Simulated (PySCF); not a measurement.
Calculation: TPSSh-D3(BJ)/def2-TZVP // BP86-D3(BJ)/def2-SVP in PySCF. Isolated molecules, 0 K electronic values unless said otherwise. 

Reference species: [Mo(CO)6] (neutral, multiplicity 1).

| Quantity | Value |
|---|---|
| HOMO–LUMO gap | 4.36 eV |

Changed species: [Mo(CO)5(CNCH3)] (L = CNCH3; the reference has L = CO).

Question: What does the change do to the HOMO–LUMO gap?

Answer: the HOMO–LUMO gap falls by 0.25 eV, to 4.11 eV.
